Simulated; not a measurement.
Results of a calculation; reference values are marked as such.
Problem. Coulomb parameter of the 5f shell of the einsteinium ion Es2+ in the model configuration [Rn] 5f9.5 7s1.5, as a second difference U = [E(n + 0.5) + E(n - 0.5) - 2 E(n)] / (0.5)^2 with all orbitals relaxed. "Bare": the charge of the atom changes with n. "Screened": the 7s shell takes up the change at fixed total charge, which measures U(5f,5f) + U(7s,7s) - 2 U(5f,7s). Code: a radial shooting solver on a logarithmic mesh with Libxc functionals. Model: scalar-relativistic Kohn-Sham, r2SCAN, spin-unpolarised, spherical densities, finite nucleus; meta-GGA in the generalised Kohn-Sham scheme; Fermi nuclear charge, rms radius 5.85 fm (estimated from 0.836 A^(1/3) + 0.57 fm). Estimate both.

Solution. U(bare) = 15.119 eV, U(screened by 7s) = 4.577 eV, against the Slater integral F0(5f,5f) = 23.038 eV with frozen orbitals.

Run times: 5 timed runs behind this took 0.21 to 0.23 s of wall time each (median 0.21 s), on one thread (processor not recorded).
